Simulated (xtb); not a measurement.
xtb input (GFN2-xTB):

```bash
xtb mol.xyz --gfn 2 --ohess tight --chrg 0 --uhf 2
```
mol.xyz:
```
2

K     -0.83001821    -0.69743951    -0.71774407
Cl     0.82130175     0.70423654     0.75065727
```

Output:

```
-----------------------------------------------------------
     |                   =====================                   |
     |                           x T B                           |
     |                   =====================                   |
     |                         S. Grimme                         |
     |          Mulliken Center for Theoretical Chemistry        |
     |                    University of Bonn                     |
      -----------------------------------------------------------

   xtb is free software: you can redistribute it and/or modify it under
   the terms of the GNU Lesser General Public License as published by
   the Free Software Foundation, either version 3 of the License, or
   (at your option) any later version.

   xtb is distributed in the hope that it will be useful,
   but WITHOUT ANY WARRANTY; without even the implied warranty of
   MERCHANTABILITY or FITNESS FOR A PARTICULAR PURPOSE.  See the
   GNU Lesser General Public License for more details.

   Cite this work as:
   * C. Bannwarth, E. Caldeweyher, S. Ehlert, A. Hansen, P. Pracht,
     J. Seibert, S. Spicher, S. Grimme, WIREs Comput. Mol. Sci., 2020, 11,
     e01493. DOI: 10.1002/wcms.1493

   for GFN2-xTB:
   * C. Bannwarth, S. Ehlert and S. Grimme., J. Chem. Theory Comput., 2019,
     15, 1652-1671. DOI: 10.1021/acs.jctc.8b01176
   for GFN1-xTB:
   * S. Grimme, C. Bannwarth, P. Shushkov, J. Chem. Theory Comput., 2017,
     13, 1989-2009. DOI: 10.1021/acs.jctc.7b00118
   for GFN0-xTB:
   * P. Pracht, E. Caldeweyher, S. Ehlert, S. Grimme, ChemRxiv, 2019, preprint.
     DOI: 10.26434/chemrxiv.8326202.v1
   for GFN-FF:
   * S. Spicher and S. Grimme, Angew. Chem. Int. Ed., 2020, 59, 15665-15673.
     DOI: 10.1002/anie.202004239

   for ALPB and GBSA implicit solvation:
   * S. Ehlert, M. Stahn, S. Spicher, S. Grimme, J. Chem. Theory Comput.,
     2021, 17, 4250-4261. DOI: 10.1021/acs.jctc.1c00471

   for ddCOSMO and CPCM-X implicit solvation:
   * M. Stahn, S. Ehlert, S. Grimme, J. Phys. Chem. A,
     2023, XX, XXXX-XXXX. DOI: 10.1021/acs.jpca.3c04382

   for DFT-D4:
   * E. Caldeweyher, C. Bannwarth and S. Grimme, J. Chem. Phys., 2017,
     147, 034112. DOI: 10.1063/1.4993215
   * E. Caldeweyher, S. Ehlert, A. Hansen, H. Neugebauer, S. Spicher,
     C. Bannwarth and S. Grimme, J. Chem. Phys., 2019, 150, 154122.
     DOI: 10.1063/1.5090222
   * E. Caldeweyher, J.-M. Mewes, S. Ehlert and S. Grimme, Phys. Chem. Chem. Phys.
     2020, 22, 8499-8512. DOI: 10.1039/D0CP00502A

   for sTDA-xTB:
   * S. Grimme and C. Bannwarth, J. Chem. Phys., 2016, 145, 054103.
     DOI: 10.1063/1.4959605

   in the mass-spec context:
   * V. Asgeirsson, C. Bauer and S. Grimme, Chem. Sci., 2017, 8, 4879.
[...]

Wiberg/Mayer (AO) data.
largest (>0.10) Wiberg bond orders for each atom

 ---------------------------------------------------------------------------
     #   Z sym  total        # sym  WBO       # sym  WBO       # sym  WBO
 ---------------------------------------------------------------------------
     1  19 K    0.009
     2  17 Cl   0.009
 ---------------------------------------------------------------------------

molecular dipole:
                 x           y           z       tot (Debye)
 q only:        0.031       0.026       0.027
   full:        0.138       0.117       0.123       0.556
molecular quadrupole (traceless):
                xx          xy          yy          xz          yz          zz
 q only:       -0.002      -0.000      -0.000       0.001       0.001       0.002
  q+dip:       -0.164      -0.818       0.111      -0.852      -0.721       0.053
   full:       -0.180      -0.902       0.123      -0.940      -0.796       0.057

           -------------------------------------------------
Molecule has the following symmetry elements: (Cinf) (sigma)
It seems to be the Cinfv point group
          |                Geometry Summary                 |
           -------------------------------------------------

      molecular mass/u    :       74.5512385
   center of mass at/Å    :       -0.0848888      -0.0649567      -0.0551526
  moments of inertia/u·Å² :        0.0000000E+00   0.5065759E+03   0.5065759E+03
rotational constants/cm⁻¹ :             Infinity   0.3327761E-01   0.3327761E-01

           -------------------------------------------------
          |               Frequency Printout                |
           -------------------------------------------------
 vibrational frequencies (cm⁻¹)
eigval :        0.00     0.00     0.00     0.00     0.00    24.75
 reduced masses (amu)
   1: 37.19   2: 37.19   3: 37.36   4: 37.36   5: 37.36   6: 37.19
 IR intensities (km·mol⁻¹)
   1:  0.03   2:  0.03   3:  0.00   4:  0.00   5:  0.00   6:  1.34
 Raman intensities (Ä⁴*amu⁻¹)
   1:  0.00   2:  0.00   3:  0.00   4:  0.00   5:  0.00   6:  0.00
 output can be read by thermo (or use thermo option).
 writing <g98.out> molden fake output.
 recommended (thermochemical) frequency scaling factor: 1.0
           -------------------------------------------------
          |             Thermodynamic Functions             |
           -------------------------------------------------

cin symmetry found (for desy threshold:  0.10E+00) used in thermo

          ...................................................
          :                      SETUP                      :
          :.................................................:
          :  # frequencies                           1      :
          :  # imaginary freq.                       0      :
          :  linear?                              true      :
          :  only rotor calc.                    false      :
          :  symmetry                              cin      :
          :  rotational number                       1      :
          :  scaling factor                  1.0000000      :
          :  rotor cutoff                   50.0000000 cm⁻¹ :
          :  imag. cutoff                  -20.0000000 cm⁻¹ :
          :.................................................:

    mode    ω/cm⁻¹     T·S(HO)/kcal·mol⁻¹    T·S(FR)/kcal·mol⁻¹   T·S(vib)
   ------------------------------------------------------------------------
       1     24.75    -1.85179 (  5.67%)    -1.26424 ( 94.33%)    -1.29753
   ------------------------------------------------------------------------

   temp. (K)  partition function   enthalpy   heat capacity  entropy
                                   cal/mol     cal/K/mol   cal/K/mol   J/K/mol
 298.15  VIB   8.88                  557.819      1.050      4.352
         ROT  0.623E+04              592.502      1.987     19.349
         INT  0.553E+05             1150.321      3.037     23.701
         TR   0.623E+27             1481.254      4.968     38.825
         TOT                        2631.5746     8.0052    62.5263   261.6102

       T/K    H(0)-H(T)+PV         H(T)/Eh          T*S/Eh         G(T)/Eh
   ------------------------------------------------------------------------
    298.15    0.419368E-02    0.425007E-02    0.297083E-01   -0.254582E-01
   ------------------------------------------------------------------------

         :::::::::::::::::::::::::::::::::::::::::::::::::::::
         ::                  THERMODYNAMIC                  ::
         :::::::::::::::::::::::::::::::::::::::::::::::::::::
         :: total free energy          -4.674507339243 Eh   ::
         ::.................................................::
         :: total energy               -4.649049131390 Eh   ::
         :: zero point energy           0.000056390720 Eh   ::
         :: G(RRHO) w/o ZPVE           -0.025514598573 Eh   ::
         :: G(RRHO) contrib.           -0.025458207853 Eh   ::
         :::::::::::::::::::::::::::::::::::::::::::::::::::::

optimized geometry written to: xtbopt.xyz

           -------------------------------------------------
          | TOTAL ENERGY               -4.649049131390 Eh   |
Note: The following floating-point exceptions are signalling: IEEE_DIVIDE_BY_ZERO IEEE_UNDERFLOW_FLAG IEEE_DENORMAL
normal termination of xtb
          | TOTAL ENTHALPY             -4.644799059544 Eh   |
          | TOTAL FREE ENERGY          -4.674507339243 Eh   |
          | GRADIENT NORM               0.000064869511 Eh/α |
          | HOMO-LUMO GAP               3.538686431787 eV   |
           -------------------------------------------------

------------------------------------------------------------------------
------------------------------------------------------------------------
 total:
 SCF:
 ANC optimizer:
 analytical hessian:
```
